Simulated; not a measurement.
A set of 12 reactions (ligand exchange), with CCSD(T)/CBS values in kJ/mol:

```json
{"reaction": "`[CH3][AlH][SiH2][SnH3]` + `C#CO` → `C#C[O][AlH][CH3]` + `[SiH3][SnH3]`", "ΔE": "-148.4"}
{"reaction": "`OC[SiH2]Br` + `C=N` → `C=N[SiH2]Br` + CH₃OH", "ΔE": "-48.5"}
{"reaction": "`[F][AlH][S][SiH3]` + H₂Se → `[F][AlH][SeH]` + `[SiH3]S`", "ΔE": "-1.4"}
{"reaction": "`C[SiH2]B[SiH3]` + HBr → `C[SiH2]BBr` + SiH₄", "ΔE": "-109.9"}
{"reaction": "`OC1N[B]1[GeH3]` + `N[SiH](F)Cl` → `F[SiH](Cl)[NH][GeH3]` + `OC1BN1`", "ΔE": "-0.4"}
{"reaction": "`F[SiH2][CH2][AlH2]` + `C[SiH](O)F` → `C[SiH](F)[O][AlH2]` + `C[SiH2]F`", "ΔE": "-153.4"}
{"reaction": "`CC#C[SiH2]C` + `NB(O)F` → `C[SiH2]OB(N)F` + `C#CC`", "ΔE": "-63.2"}
{"reaction": "`OCBBCl` + H₂S → `SBBCl` + CH₃OH", "ΔE": "-97.1"}
{"reaction": "`B[C](=C)[AlH][F]` + H₂Se → `[F][AlH][SeH]` + `BC=C`", "ΔE": "-119.7"}
{"reaction": "`[NH2][SbH][NH2]` + CH₃OH → `C[O][SbH][NH2]` + NH₃", "ΔE": "-36.7"}
{"reaction": "`F[SiH2][TeH]` + `B[SiH2]O` → `B[SiH2]O[SiH2]F` + H₂Te", "ΔE": "-71.9"}
{"reaction": "`CB(C)[SiH2]N` + `N[Si](O)(Cl)Cl` → `N[SiH2]O[Si](N)(Cl)Cl` + `CBC`", "ΔE": "-162.1"}
```

Computed with an electronic-structure code on PBE0-D4/def2-TZVP structures; ΔE is electronic, products minus reactants. CCSD(T)/CBS adds triple-zeta CCSD(T) − MP2 to the extrapolated MP2 energy (def2 sets, frozen cores). This one scheme is used for every species. Functionals use def2-TZVPP. B3LYP here is the variant with VWN-RPA as its local correlation; programs differ in this. Elements past krypton have def2 core potentials. For Br, Ge, Sb, Se, Sn, Te outer-core shells are correlated without core-valence functions, which leaves a few kJ/mol of doubt a bond. Scalar relativity is left out up to krypton. One conformer a species, not always the lowest. Close contacts that the SMILES don't draw, and that count in the energies: B···O 1.69 Å in `OCBBCl`.

(1) Give the mean, mean absolute and largest difference (level minus CCSD(T)/CBS, kJ/mol) for: PBE-D4, PBE0-D4, ωB97X-V, ωB97M-V, PBE, r2SCAN, PBE0, B3LYP, MP2/def2-TZVPP, SCS-MP2/def2-TZVPP, MP2/def2-QZVPP, HF/CBS(def2), MP2/CBS(def2), CCSD/CBS(def2). (Estimate.)

The largest T1 diagnostic in the set is 0.015, for `SBBCl` (customary mark 0.02).

CCSD(T)/CBS is a level of theory with its own doubt, and the functionals carry their triple-zeta basis error, so these figures describe this set and don't rank the functionals.

Answers

(1) The calculation gave: 
| level | mean | mean absolute | largest |
| --- | --- | --- | --- |
| PBE-D4 | 10.0 | 10.1 | 23.2 |
| PBE0-D4 | 6.5 | 6.5 | 13.6 |
| ωB97X-V | 0.5 | 2.1 | 4.6 |
| ωB97M-V | 0.1 | 2.8 | -6.6 |
| PBE | 10.0 | 10.3 | 26.1 |
| r2SCAN | 1.6 | 2.6 | 5.3 |
| PBE0 | 6.6 | 7.1 | 16.5 |
| B3LYP | -2.0 | 3.0 | -8.4 |
| MP2/def2-TZVPP | -2.3 | 3.8 | -9.4 |
| SCS-MP2/def2-TZVPP | -4.4 | 4.9 | -11.6 |
| MP2/def2-QZVPP | -2.8 | 4.0 | -9.9 |
| HF/CBS(def2) | -15.3 | 15.9 | -28.4 |
| MP2/CBS(def2) | -2.6 | 4.1 | -9.9 |
| CCSD/CBS(def2) | -1.8 | 2.3 | -3.6 |

Wall-clock times of runs on species here (2 to 15 atoms): PBE-D4/def2-TZVPP single point (44 runs), 0.2 to 4.4 s each on 2 to 4 threads, plus one NVIDIA H100 GPU for 2 of the runs; B97M-V/def2-TZVPP single point (31 runs), 0.55 to 14 s each on 2 to 4 threads; wB97M-V/def2-TZVPP single point (44 runs), 0.7 to 20 s each on 2 to 4 threads, plus one NVIDIA H100 GPU for 2 of the runs; CCSD(T)/def2-QZVPP single point (10 runs), 3 to 87 s each on 2 to 4 threads, plus one NVIDIA H100 GPU for one of the runs; PBE0-D4/def2-TZVP relaxation (44 runs), 0.6 s to 3.9 min each on 2 to 4 threads, plus one NVIDIA H100 GPU for 3 of the runs; PBE0-D4/def2-TZVP vibrational analysis (31 runs), 1.5 s to 3.7 min each on 2 to 4 threads. They ran on various AMD EPYC, Arm Neoverse and Intel Xeon processors (where recorded). Some hosts and some GPUs were shared with other jobs. The program was a development build.
